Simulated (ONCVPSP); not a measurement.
**Scattering properties, ONCV potential for uranium**

* Element: U
* Generator: ONCVPSP 4.0.1
* Type: optimised norm-conserving Vanderbilt (ONCV)
* Functional: PBE
* Relativity: scalar-relativistic
* Frozen core: [Xe] 4f14 5d10
* Valence charge: 14
* Reference configuration: 5f3 6s2 6p6 6d2 7s1
* Partial waves: 6s+7s: rc 1.95 bohr, ncon 4, nbas 8, qcut 4.7 1/bohr, 3 projectors, debl 2.7 Ha; 6p: rc 1.95 bohr, ncon 4, nbas 8, qcut 4.4 1/bohr, 2 projectors, debl 0.6 Ha; 6d: rc 3.90 bohr, ncon 4, nbas 9, qcut 3.6 1/bohr, 1 projector; 5f: rc 1.70 bohr, ncon 4, nbas 9, qcut 9.4 1/bohr, 3 projectors, debl 1.2 Ha
* Local potential: polynomial inside 1.55 bohr (lpopt 4, dvloc0 0 Ha)
* Core correction: none

In the p channel the program set the typed energies aside and used -0.826, 0.250 Ha.

The phase is arctan(r·R′/R) of the radial function R(r), unwrapped; energies in Ha, scanned from -3 to 5 Ha. A pole is an energy at which the radial function vanishes at the test radius. The pseudo phase is shifted by a multiple of π to meet the all-electron one at the reference energy, and phase errors are pseudo minus all-electron; the curves can meet again beyond the range given. Levels narrower than the energy grid can be missing from the lists of poles.

```csv
channel,radius (bohr),reference energy (Ha),"poles, all-electron","poles, pseudo",unbroken range about the reference energy with phases within 0.05 rad,phase error 1 Ha above the reference energy (rad)
s,1.98,-0.14,-0.96,-0.96,the whole range,+0.000
p,1.98,-0.83,0.65,0.65,below 3.1,+0.000
d,3.97,-0.07,"0.10, 1.60, 4.01","0.10, 1.50, 2.81",below 1.7,-0.016
f,1.73,-0.09,0.74,0.74,the whole range,-0.000
```

Phases in the f channel:

```tsv
E (Ha)	all-electron	pseudo
-2.98	1.249	1.249
-2.54	1.207	1.207
-2.10	1.145	1.145
-1.66	1.042	1.042
-1.22	0.834	0.834
-0.78	0.274	0.275
-0.34	-0.779	-0.779
0.10	-1.301	-1.301
0.54	-1.510	-1.510
0.98	-1.633	-1.633
1.42	-1.731	-1.731
1.86	-1.834	-1.834
2.30	-1.972	-1.972
2.74	-2.210	-2.210
3.18	-2.711	-2.711
3.62	-3.523	-3.523
4.06	-4.055	-4.055
4.50	-4.299	-4.299
4.94	-4.428	-4.428
```

Time and hardware: the ONCVPSP run behind this needed 8.3 s of wall time on one thread (processor not recorded).
